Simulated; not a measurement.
Input (CCSD(T)/def2-SVP):

Input:
```yaml
crystal:
  periodic: [false, false, false]
  atoms:
    - {symbol: Ti, position_ang: [0.09302987, 0.06605269, 0.12339503]}
    - {symbol: O, position_ang: [1.12833587, 0.14712861, -1.24415448]}
    - {symbol: O, position_ang: [-1.38416803, -0.32877350, 0.90481816]}
basis:
  gaussian:
    orbitals: def2-SVP
magnetization: {spin_polarized: true, initial_magnetization: 2}
correlation: {method: ccsd_t, electrons: outside_noble_gas}
```

Output:

```
Functional definition: HF
integrals: 0.05 GiB planned
602 factors; integrals over basis functions are off by at most 1.2e-3 eV
mean field: 0.18 GiB planned
mean field evaluation 1: about -27139.3155 eV, gradient 4.5e1 eV
mean field evaluation 2: about -27139.3778 eV, gradient 4.5e1 eV
mean field evaluation 4: about -27150.8473 eV, gradient 7.7e0 eV
mean field evaluation 8: about -27151.8270 eV, gradient 9.6e-1 eV
mean field evaluation 16: about -27153.1103 eV, gradient 6.1e-1 eV
mean field evaluation 32: about -27153.1119 eV, gradient 1.9e0 eV
mean field evaluation 64: about -27153.1216 eV, gradient 2.6e-8 eV
mean field evaluation 96: about -27151.8791 eV, gradient 3.3e-1 eV
mean field evaluation 128: about -27151.8886 eV, gradient 1.3e-5 eV
mean field evaluation 160: about -27153.1211 eV, gradient 1.2e-3 eV
mean field evaluation 192: about -27151.5592 eV, gradient 1.7e-3 eV
mean field evaluation 224: about -27151.6612 eV, gradient 9.1e-1 eV
mean field evaluation 256: about -27153.1252 eV, gradient 4.0e-2 eV
mean field evaluation 288: about -27153.1102 eV, gradient 4.2e-1 eV
mean field evaluation 320: about -27153.0895 eV, gradient 3.7e-1 eV
mean field evaluation 352: about -27151.8881 eV, gradient 5.3e-1 eV
mean field evaluation 384: about -27148.8717 eV, gradient 1.9e1 eV
mean field evaluation 416: about -27151.4739 eV, gradient 2.2e0 eV
mean field evaluation 448: about -27151.7209 eV, gradient 3.2e-2 eV
mean field evaluation 480: about -27146.8382 eV, gradient 1.2e1 eV
mean field evaluation 512: about -27138.3888 eV, gradient 4.9e1 eV
mean field evaluation 544: about -27151.5380 eV, gradient 3.3e-2 eV
mean field evaluation 576: about -27151.8886 eV, gradient 7.3e-4 eV
mean field evaluation 608: about -27151.5067 eV, gradient 1.1e-2 eV
mean field evaluation 640: about -27153.1207 eV, gradient 2.3e-3 eV
mean field evaluation 672: about -27151.4971 eV, gradient 1.4e0 eV
mean field evaluation 704: about -27151.5382 eV, gradient 2.9e-1 eV
mean field evaluation 736: about -27151.8575 eV, gradient 6.5e-1 eV
mean field evaluation 768: about -27151.6218 eV, gradient 3.7e-1 eV
mean field evaluation 800: about -27150.8721 eV, gradient 1.6e0 eV
mean field evaluation 832: about -27150.6635 eV, gradient 1.8e0 eV
mean field evaluation 864: about -27150.6720 eV, gradient 2.3e-1 eV
mean field evaluation 896: about -27147.3040 eV, gradient 7.5e0 eV
mean field evaluation 928: about -27150.4823 eV, gradient 6.8e-3 eV
mean field evaluation 960: about -27150.8366 eV, gradient 5.0e-2 eV
mean field evaluation 992: about -27149.1756 eV, gradient 3.6e-3 eV
mean field evaluation 1024: about -27152.7831 eV, gradient 2.0e-2 eV
mean field evaluation 1056: about -27150.1054 eV, gradient 3.3e-1 eV
mean field evaluation 1088: about -27150.1087 eV, gradient 2.5e-1 eV
mean field evaluation 1120: about -27151.0886 eV, gradient 2.2e-1 eV
mean field evaluation 1152: about -27151.1676 eV, gradient 2.4e0 eV
mean field evaluation 1184: about -27151.1984 eV, gradient 2.4e0 eV
mean field evaluation 1216: about -27151.2596 eV, gradient 2.0e-1 eV
mean field evaluation 1248: about -27151.2520 eV, gradient 1.2e-1 eV
mean field evaluation 1280: about -27151.2448 eV, gradient 6.4e-3 eV
mean field evaluation 1312: about -27151.3725 eV, gradient 4.6e-1 eV
mean field evaluation 1344: about -27150.3119 eV, gradient 4.4e-4 eV
mean field evaluation 1376: about -27150.4638 eV, gradient 8.3e-1 eV
mean field evaluation 1408: about -27150.4777 eV, gradient 3.1e-2 eV
mean field evaluation 1440: about -27150.4824 eV, gradient 1.8e-2 eV
mean field evaluation 1472: about -27151.5575 eV, gradient 8.9e-2 eV
mean field evaluation 1504: about -27150.6094 eV, gradient 1.4e1 eV
mean field evaluation 1536: about -27151.7199 eV, gradient 6.9e-2 eV
mean field evaluation 1568: about -27151.5508 eV, gradient 4.2e-1 eV
mean field evaluation 1600: about -27148.3163 eV, gradient 1.2e1 eV
mean field evaluation 1632: about -27151.2827 eV, gradient 9.4e0 eV
mean field evaluation 1664: about -27152.9775 eV, gradient 6.9e-1 eV
mean field evaluation 1696: about -27151.1260 eV, gradient 5.3e-1 eV
mean field -27153.12157621 eV, -997.8588128788 hartree, gradient 2.9e-10 eV, S^2 2.390804; 39 other end points of the search recorded, 0 dependent functions left out
determinant -27153.12157621 eV, -997.8588128788 hartree, with singles and doubles -27165.49687615 eV, -998.3135967634 hartree
determinant -27153.12070882 eV, -997.8587810028 hartree, with singles and doubles -27165.49748547 eV, -998.3136191554 hartree
determinant -27153.04767365 eV, -997.8560970099 hartree, with singles and doubles -27165.12501769 eV, -998.2999312170 hartree
determinant -27152.79730299 eV, -997.8468960579 hartree, with singles and doubles -27164.87435063 eV, -998.2907193723 hartree
determinant -27152.78316377 eV, -997.8463764511 hartree, with singles and doubles -27164.68380792 eV, -998.2837170571 hartree
determinant -27152.73966042 eV, -997.8447777326 hartree, with singles and doubles -27164.62209481 eV, -998.2814491423 hartree
determinant -27151.88861692 eV, -997.8135024608 hartree, with singles and doubles -27164.72315913 eV, -998.2851631874 hartree
determinant -27151.72092551 eV, -997.8073399150 hartree, with singles and doubles -27161.82637327 eV, -998.1787082705 hartree
determinant -27151.57093975 eV, -997.8018280400 hartree, with singles and doubles -27161.53220836 eV, -998.1678979095 hartree
determinant -27151.55915131 eV, -997.8013948229 hartree, with singles and doubles -27161.50836401 eV, -998.1670216459 hartree
determinant -27151.54767640 eV, -997.8009731278 hartree, with singles and doubles -27161.49995443 eV, -998.1667125994 hartree
determinant -27151.53797642 eV, -997.8006166601 hartree, with singles and doubles -27164.32670924 eV, -998.2705939225 hartree
determinant -27151.53114900 eV, -997.8003657568 hartree, with singles and doubles -27161.73126361 eV, -998.1752130550 hartree
determinant -27151.50672453 eV, -997.7994681743 hartree, with singles and doubles -27161.45723322 eV, -998.1651426239 hartree
determinant -27151.50574346 eV, -997.7994321205 hartree, with singles and doubles -27161.50553536 eV, -998.1669176947 hartree
determinant -27151.32038150 eV, -997.7926201942 hartree, with singles and doubles -27161.31812523 eV, -998.1600304994 hartree
determinant -27151.25194742 eV, -997.7901052881 hartree, with singles and doubles -27161.05383055 eV, -998.1503178490 hartree
determinant -27151.24476787 eV, -997.7898414446 hartree, with singles and doubles -27160.78297368 eV, -998.1403640428 hartree
determinant -27150.95376277 eV, -997.7791472043 hartree, with singles and doubles -27160.74210750 eV, -998.1388622383 hartree
determinant -27150.83744207 eV, -997.7748724974 hartree, with singles and doubles -27162.85606673 eV, -998.2165488073 hartree
determinant -27150.52945262 eV, -997.7635540941 hartree, with singles and doubles -27160.20301915 eV, -998.1190511071 hartree
determinant -27150.48979908 eV, -997.7620968533 hartree, with singles and doubles -27160.10938922 eV, -998.1156102704 hartree
determinant -27150.48236594 eV, -997.7618236903 hartree, with singles and doubles -27160.52854024 eV, -998.1310137863 hartree
determinant -27150.47923522 eV, -997.7617086386 hartree, with singles and doubles -27160.56654418 eV, -998.1324104052 hartree
determinant -27150.37643004 eV, -997.7579306177 hartree, with singles and doubles -27160.52934931 eV, -998.1310435191 hartree
determinant -27150.31194880 eV, -997.7555609761 hartree, with singles and doubles -27160.25617724 eV, -998.1210046308 hartree
determinant -27153.12157621 eV, -997.8588128788 hartree, with singles and doubles -27165.53895962 eV, -998.3151433022 hartree
determinant -27153.12070882 eV, -997.8587810028 hartree, with singles and doubles -27165.53995961 eV, -998.3151800513 hartree
determinant -27153.04767365 eV, -997.8560970099 hartree, with singles and doubles -27165.23821599 eV, -998.3040911780 hartree
11 core orbitals not correlated
reference -27153.04767365 eV, -997.8560970100 hartree; 9, 7 occupied and 39, 41 virtual orbitals, 602 factors
second order -12.11743448 eV of doubles, -0.00000000 eV of singles
coupled cluster: 0.16 GiB planned
cycle   1  -12.19055326 eV  change   -1.1e-5 eV  update   2.7e-5
cycle   2  -12.19055089 eV  change    2.4e-6 eV  update   9.4e-6
perturbative correction -0.89645923 eV, -0.0329442690 hartree
Total energy: -27166.13468378 eV, -998.3370357613 hartree
```

The spin state was set by rule to the triplet, an excited state: the ground state of the TiO2 molecule is a closed-shell singlet, which this run does not compute. The unrestricted reference used for CCSD(T) (S^2 2.02) is not the lowest determinant found (S^2 2.39), and its T1 diagnostic is large, 0.073, so the single-reference result calls for caution.
